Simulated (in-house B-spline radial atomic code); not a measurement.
Inner levels of seaborgium as electrons are removed. A shift is the extra binding of the orbital against the neutral atom ([Rn] 5f14 6d4 7s2). Computed with a radial B-spline atomic code at the basis-set limit: non-relativistic Hartree-Fock, average of the configuration, point nuclei.

This level leaves out relativity, spin-orbit splitting included, which matters for heavy ions.

| ion | configuration | shift of 5d (eV) | shift of 6p (eV) | shift of 5f (eV) | radius of 5d (bohr) | radius of 6p (bohr) | radius of 5f (bohr) | Σ<r²> (bohr²) | change of density at nucleus (bohr⁻³) |
| --- | --- | --- | --- | --- | --- | --- | --- | --- | --- |
| Sg7+ | [Rn] 5f13 | 91.663 | 81.281 | 91.068 | 0.66528 | 1.3742 | 0.78854 | 37.332 | 30.928 |
| Sg8+ | [Rn] 5f12 | 116.01 | 99.744 | 115 | 0.66204 | 1.3403 | 0.77597 | 35.463 | 59.915 |
| Sg9+ | [Rn] 5f11 | 141.15 | 118.8 | 139.73 | 0.65869 | 1.3092 | 0.76418 | 33.751 | 90.203 |
| Sg10+ | [Rn] 5f10 | 167.03 | 138.41 | 165.23 | 0.65526 | 1.2807 | 0.75305 | 32.171 | 121.81 |
| Sg11+ | [Rn] 5f9 | 193.62 | 158.56 | 191.46 | 0.65175 | 1.2543 | 0.7425 | 30.704 | 154.71 |
| Sg12+ | [Rn] 5f8 | 220.88 | 179.24 | 218.38 | 0.64818 | 1.2298 | 0.73247 | 29.335 | 188.88 |
| Sg13+ | [Rn] 5f7 | ? | ? | ? | ? | ? | ? | ? | ? |
| Sg14+ | [Rn] 5f6 | ? | ? | ? | ? | ? | ? | ? | ? |
| Sg15+ | [Rn] 5f5 | 306.45 | 244.2 | 303.11 | 0.63725 | 1.1651 | 0.70497 | 25.707 | 298.96 |

**Question.** Fill in the row of Sg13+.

**Answer.** shift of 5d (eV): 248.79; shift of 6p (eV): 200.41; shift of 5f (eV): 245.98; radius of 5d (bohr): 0.64457; radius of 6p (bohr): 1.2069; radius of 5f (bohr): 0.72291; Σ<r²> (bohr²): 28.052; change of density at nucleus (bohr⁻³): 224.31.

**Question.** Fill in the row of Sg14+.

**Answer.** shift of 5d (eV): 277.32; shift of 6p (eV): 222.07; shift of 5f (eV): 274.23; radius of 5d (bohr): 0.64092; radius of 6p (bohr): 1.1853; radius of 5f (bohr): 0.71375; Σ<r²> (bohr²): 26.846; change of density at nucleus (bohr⁻³): 261.

Run times: 10 timed runs behind this took 0.09 to 0.16 s of wall time each (median 0.13 s), on one thread (processor not recorded).
